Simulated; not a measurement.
All-electron atom: Pu13+ in [Hg] 6p1. Calculated with a radial shooting solver on a logarithmic mesh with Libxc functionals: scalar-relativistic Kohn-Sham, exchange-only LDA, spin-polarised, spherical densities, point nucleus; open shells are filled with parallel spins first (spin-orbit coupling, left out, can overturn this in heavy ions).

Normalised radial functions P(r) = r R(r), r in bohr:

r           5p up
0.001452   0.0109
0.001921   0.0169
0.002562   0.0266
0.003417   0.0415
0.004521   0.0634
0.006029   0.0966
0.008042   0.1440
0.01064    0.2060
0.01419    0.2843
0.01893    0.3660
0.02504    0.4223
0.0334     0.4090
0.04455    0.2664
0.05895   -0.0199
0.07862   -0.3862
0.1049    -0.5913
0.1387    -0.3727
0.1851     0.2749
0.2448     0.8102
0.3266     0.5846
0.4356    -0.4213
0.5763    -1.3002
0.7686    -1.3471
1.025     -0.7581
1.356     -0.2467
1.809     -0.0393
2.413     -0.0026
3.193     -0.0001
4.258     0.0000

5p up: eigenvalue -437.09 eV, 3 radial nodes at r = 0.0580, 0.166, 0.391 bohr, <r> = 0.709 bohr, 90 % of the charge inside 1.00 bohr.

Run time: the run behind this took 0.38 s on one thread (processor not recorded).
